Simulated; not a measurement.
Bk3+, configuration [Rn] 5f8 (the NIST ground configuration). All-electron calculation, non-relativistic Kohn-Sham, PBE, spin-polarised, spherical densities, point nucleus; open shells are filled with parallel spins first (spin-orbit coupling, left out, can overturn this in heavy ions); relativity is left out, which matters for an element this heavy. Program: a radial shooting solver on a logarithmic mesh with Libxc functionals.

Local quantities along the radius. ELF = 1/(1 + alpha^2) is the electron localisation function; alpha = (tau - tau_W)/tau_unif compares the Pauli kinetic energy density with that of the uniform gas (summed over spins).

```
   r/bohr * ELF (the largest magnitude, 0.999, reaches the edge; | marks zero)
 0.001505 |                                                      *
 0.002039 |                                                      *
 0.002786 |                                                      *
 0.003776 |                                                      *
 0.005117 |                                                      *
 0.006935 |                                                     *
 0.009399 |                                                   *
  0.01274 |                                           *
  0.01726 |                         *
   0.0234 |                  *
  0.03171 |                            *
  0.04297 |                                      *
  0.05824 |                               *
  0.07956 |                    *
   0.1078 |                               *
   0.1461 |                                 *
   0.1981 |                  *
   0.2684 |                                  *
   0.3638 |                                   *
    0.493 |             *
   0.6682 |                                   *
   0.9056 |                              *
    1.227 |                   *
    1.677 |                                 *
    2.272 |                              *
     3.08 |       *
    4.174 *
    5.656 *
```

On this mesh the ELF has minima near r = 0.023, 0.080, 0.20, 0.49, 1.2 bohr, which separate the shells, and maxima near 0.043 (0.70), 0.13 (0.67), 0.31 (0.72), 0.78 (0.69), 2.0 (0.65).

The calculation behind this took 0.37 s on one thread (processor not recorded).
